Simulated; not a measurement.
Two isomers of CH7GeNO: A = `OC[NH][GeH3]`, B = `N[CH2][GeH2][OH]`.

Gas-phase electronic energies from the program, PBE0-D4/def2-TZVP geometries. CBS: MP2 limit from def2 TZ/QZ plus the TZ coupled-cluster correction, frozen cores. DFT in def2-TZVPP. B3LYP here is the variant with VWN-RPA as its local correlation; programs differ in this. For Ge outer-core shells are correlated without core-valence functions, which leaves a few kJ/mol of doubt a bond. Scalar relativity is left out up to krypton. Each species was taken in one conformer, which may not be the lowest.

Task: Which is lower in electronic energy at CCSD(T)/CBS, and by how much? (An estimate is asked.)

Result: Computed: B, by 15.5 kcal/mol.

Task: Give E(B) − E(A) in kcal/mol with ωB97M-V, r2SCAN-D4, CCSD(T)/def2-TZVPP, B2PLYP, B3LYP-D4, CCSD/def2-TZVPP, B3LYP. (An estimate is asked.)

Result: The calculation gave: ωB97M-V -14.4, r2SCAN-D4 -14.2, CCSD(T)/def2-TZVPP -14.7, B2PLYP -14.9, B3LYP-D4 -14.0, CCSD/def2-TZVPP -14.8, B3LYP -14.3. None reverses the order clearly.

Largest T1 diagnostic: 0.011.

In def2-TZVPP, CCSD(T) changes the Hartree–Fock value by −1.0 kcal/mol (the triples alone add +0.1 kcal/mol) and MP2 changes it by −2.3 kcal/mol.

Wall-clock times of runs on species here (11 atoms): PBE0-D4/def2-TZVPP single point (2 runs), 3 to 3.2 s each; CCSD(T)/def2-TZVPP single point (2 runs), 3.1 to 3.6 min each. They ran on 4 threads of Arm Neoverse V1. The hosts were shared, so the times are rough. The program was a development build.
